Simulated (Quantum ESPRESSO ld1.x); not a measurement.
Er I, 68 electrons, occupied as [Xe] 4f12 6s2 (the NIST ground configuration). All-electron calculation, scalar-relativistic Kohn-Sham, LDA (Slater exchange, VWN5 correlation), spin-unpolarised, spherical densities, point nucleus. Program: ld1.x of Quantum ESPRESSO 7.5.

Normalised radial functions P(r) = r R(r), r in bohr:

r	4d	6s	4f
0.001604	0.0000	0.0198	0.0000
0.001867	0.0001	0.0221	0.0000
0.002191	0.0001	0.0248	0.0000
0.00255	0.0002	0.0275	0.0000
0.002993	0.0002	0.0305	0.0000
0.003484	0.0004	0.0334	0.0000
0.004089	0.0006	0.0366	0.0000
0.00476	0.0008	0.0394	0.0000
0.005541	0.0013	0.0421	0.0000
0.006503	0.0020	0.0444	0.0000
0.00757	0.0029	0.0459	0.0000
0.008884	0.0045	0.0465	0.0000
0.01034	0.0068	0.0457	0.0000
0.01204	0.0101	0.0433	0.0001
0.01413	0.0154	0.0385	0.0002
0.01645	0.0227	0.0315	0.0003
0.0193	0.0340	0.0212	0.0005
0.02247	0.0493	0.0086	0.0009
0.02616	0.0710	-0.0065	0.0015
0.0307	0.1027	-0.0243	0.0026
0.03574	0.1437	-0.0416	0.0043
0.04194	0.2011	-0.0581	0.0074
0.04883	0.2712	-0.0694	0.0122
0.0573	0.3623	-0.0734	0.0204
0.0667	0.4639	-0.0669	0.0325
0.07765	0.5748	-0.0484	0.0510
0.09113	0.6906	-0.0165	0.0800
0.1061	0.7827	0.0222	0.1200
0.1245	0.8359	0.0641	0.1788
0.1449	0.8183	0.0948	0.2539
0.1687	0.7095	0.1059	0.3496
0.198	0.4805	0.0876	0.4724
0.2305	0.1567	0.0405	0.6057
0.2705	-0.2656	-0.0306	0.7544
0.3149	-0.6905	-0.0995	0.8903
0.3695	-1.0873	-0.1472	1.0102
0.4302	-1.3485	-0.1483	1.0867
0.5008	-1.4540	-0.0984	1.1164
0.5877	-1.3925	-0.0015	1.0947
0.6842	-1.2037	0.1076	1.0295
0.8029	-0.9292	0.2050	0.9253
0.9347	-0.6570	0.2517	0.8057
1.088	-0.4194	0.2363	0.6783
1.277	-0.2323	0.1516	0.5471
1.487	-0.1172	0.0199	0.4328
1.745	-0.0494	-0.1469	0.3283
2.031	-0.0186	-0.3041	0.2459
2.364	-0.0059	-0.4354	0.1797
2.775	-0.0014	-0.5271	0.1258
3.23	-0.0003	-0.5616	0.0876
3.79	0.0000	-0.5427	0.0581
4.413	0.0000	-0.4803	0.0381
5.178	0.0000	-0.3836	0.0233
6.028	0.0000	-0.2810	0.0138
7.018	0.0000	-0.1854	0.0075
8.236	0.0000	-0.1056	0.0034
9.588	0.0000	-0.0542	0.0000
11.25	0.0000	-0.0231	0.0000
13.1	0.0000	-0.0087	0.0000

4d: eigenvalue -165.20 eV, 1 radial node at r = 0.245 bohr, <r> = 0.584 bohr, 90 % of the charge inside 0.879 bohr. 6s: eigenvalue -3.984 eV, 5 radial nodes at r = 0.0246, 0.0975, 0.253, 0.589, 1.52 bohr, <r> = 3.96 bohr, 90 % of the charge inside 5.91 bohr. 4f: eigenvalue -3.362 eV, 0 radial nodes, <r> = 0.832 bohr, 90 % of the charge inside 1.46 bohr.

Time and hardware: the calculation behind this took 1.6 s of wall time on one thread (processor not recorded).
